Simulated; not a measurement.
Species: Bh. Configuration: [Rn] 5f14 6d5 7s2.

Calculated with a radial shooting solver on a logarithmic mesh with Libxc functionals: scalar-relativistic Kohn-Sham, LDA (Slater exchange, Perdew-Wang correlation), spin-unpolarised, spherical densities, finite nucleus; Fermi nuclear charge, rms radius 5.97 fm (estimated from 0.836 A^(1/3) + 0.57 fm); hard spherical wall at 12 bohr.

Energy parts (eV):
part                       energy
total                 -1128190.56
kinetic                1438250.37
electron-nucleus      -2958177.21
Hartree                 408222.91
exchange-correlation    -16486.63

Orbitals (lengths in bohr, moments of r in powers of bohr; <r^-3> diverges for s and p1/2; r(90%) holds 90 % of the orbital's charge):
orbital,occ.,eigenvalue (eV),<r^-3>,r(90%)
1s,2,-169742.5,-,0.0202
2s,2,-33793.19,-,0.0707
2p,6,-26205.68,93170,0.0725
3s,2,-8933.376,-,0.172
3p,6,-6893.839,24030,0.187
3d,10,-5528.532,2256,0.177
4s,2,-2477.756,-,0.356
4p,6,-1816.209,6825,0.397
4d,10,-1296.378,600.2,0.419
4f,14,-794.8622,140.4,0.415
5s,2,-607.9957,-,0.698
5p,6,-390.2953,1883,0.807
5d,10,-205.4753,142.7,0.938
6s,2,-97.8247,-,1.49
6p,6,-44.0071,324.0,1.91
5f,14,-36.3032,21.58,1.28
7s,2,-7.4885,-,4.24
6d,5,-4.6424,10.55,3.48
7p,0,-1.2072,17.07,7.01
7d,0,2.0641,0.7846,9.54
6f,0,3.5796,0.009399,9.84

The highest occupied level is 6d at -4.642 eV. The density falls to 0.001 e/bohr^3 at r = 4.71 bohr. Summed over all electrons, <r^2> = 84.35 bohr^2, which gives a Langevin (diamagnetic) susceptibility term of -66.8 x 10^-6 cm^3/mol. The pressure on the wall is 0.000304 GPa.

Run time: the calculation behind this needed 0.21 s on one thread (processor not recorded).
